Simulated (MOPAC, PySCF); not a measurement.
[Cd(NH2)(N(CH3)2)], neutral singlet in the gas phase. 

Cartesian coordinates (Å):
```xyz
13

Cd    -0.0815     0.2132    -0.1019
N      1.5643     0.7188     0.9517
H      1.5456     1.7100     1.2294
H      2.4244     0.6035     0.3969
N     -1.6677    -0.5588    -1.0761
C     -2.2293     0.0954    -2.2352
C     -2.6182    -1.4118    -0.3991
H     -2.5957    -0.6559    -2.9806
H     -3.1073     0.7571    -2.0061
H     -1.4730     0.7208    -2.7538
H     -3.5286    -0.8727    -0.0226
H     -2.9957    -2.2128    -1.0849
H     -2.1568    -1.9246     0.4703
```
Charge 0, spin multiplicity 1.

All levels are single points at this geometry (PBE-D3(BJ)/def2-SVP); Pople sets use spherical d functions. Orbital energies aren't observables, and empty levels follow the basis.

SVWN5/6-31G* (LANL2DZ on Cd) in PySCF gives HOMO (eV) = -4.06.

Problem. Estimate the HOMO (eV) from each of these levels: TPSSh-D3(BJ)/def2-TZVP in PySCF; M06-2X/6-31G* (LANL2DZ on Cd) in PySCF; PBE/6-31G* (LANL2DZ on Cd) in PySCF; PM3 in MOPAC; PM6 in MOPAC.

Solution. 
```
level                                   HOMO (eV)
--------------------------------------  ---------
TPSSh-D3(BJ)/def2-TZVP in PySCF             -4.87
M06-2X/6-31G* (LANL2DZ on Cd) in PySCF      -6.49
PBE/6-31G* (LANL2DZ on Cd) in PySCF         -3.93
PM3 in MOPAC                                -7.82
PM6 in MOPAC                                -7.11
```
